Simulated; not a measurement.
**Worked example: C2H5Cl2In + CHBrF → C2H5ClIn + CHBrClF**

Species: C2H5Cl2In `C[CH2][In]([Cl])[Cl]`, singlet; CHBrF `F[CH]Br`, doublet; C2H5ClIn `C[CH2][In][Cl]`, doublet; CHBrClF (bromochlorofluoromethane) `FC(Cl)Br`, singlet. A radical takes Cl: the energy is the difference in strength between the In–Cl bond broken and the C–Cl bond made.

Shapes, held fixed at every level: PBE0-D4/def2-TZVP. Flexible molecules stand in one conformer, not always the lowest. Programs: an electronic-structure code. Electronic energies: no zero-point or thermal term.

At CCSD(T)/def2-TZVPP; 1 Eh = 2625.50 kJ/mol:

| species | energy (Eh) |
| --- | --- |
| C2H5Cl2In | -1188.123785 |
| CHBrF | -2711.003960 |
| C2H5ClIn | -728.314823 |
| CHBrClF | -3170.795606 |

Problem. Work out ΔE of the reaction at this level.

Solution. 
1. Products less reactants: (-728.314823) + (-3170.795606) − [(-1188.123785) + (-2711.003960)] = 0.017316 Eh = +45.5 kJ/mol.

Other levels give +23.4 (PBE-D4/def2-TZVPP) to +51.4 kJ/mol (wB97X-V/def2-TZVPP). No measured value is set beside it here. Spin contamination: C2H5ClIn (⟨S²⟩ up to 0.80). Open shells run unrestricted unless RO is named. For atoms past krypton def2 sets carry core potentials with scalar relativity. Relativity is left out for Br unless named. Correlated rows may include outer-core shells of Br, In, which these sets cover unevenly.

Time and hardware: 26 timed runs behind this (inputs of 4 to 10 atoms) needed 1.6 to 66 s of wall time each (median 12 s), on 2 threads of AMD EPYC 7R13 (where recorded), plus one NVIDIA H100 GPU for 2 of the runs. Some hosts and some GPUs were shared with other jobs. The program was a development build.
